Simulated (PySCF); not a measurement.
# How methods differ on the ionisation energy of Rn

Rn [Rn] (1S) → Rn+ [Xe] 4f14 5d10 6s2 6p5 (2P), as a difference of total energies. All numbers are calculated (PySCF 2.14, scalar relativity through the core potential, in def2-TZVP with the def2 core potential (60 electrons)). Correlated levels: valence: 5s2 5p6 5d10 frozen. The calculations carry no spin-orbit coupling.

```tsv
method	ionisation energy (eV)
UHF	10.763
PBE	11.616
TPSS	11.637
MP2 (valence)	11.495
SCS-MP2 (valence)	11.438
CCSD (valence)	11.430
CCSD(T) (valence)	11.464
```

Question: How much does correlation contribute at CCSD(T) (valence)?

Answer: 11.464 − (10.763) = 0.701 eV, measured against UHF.

The reference lies between the lowest fine-structure levels, while these numbers refer to the centres of the terms.

Errors of the correlated levels include the incompleteness of this basis and the frozen core.

For comparison: 10.748 eV (measured; NIST Atomic Spectra Database, ionization energies).
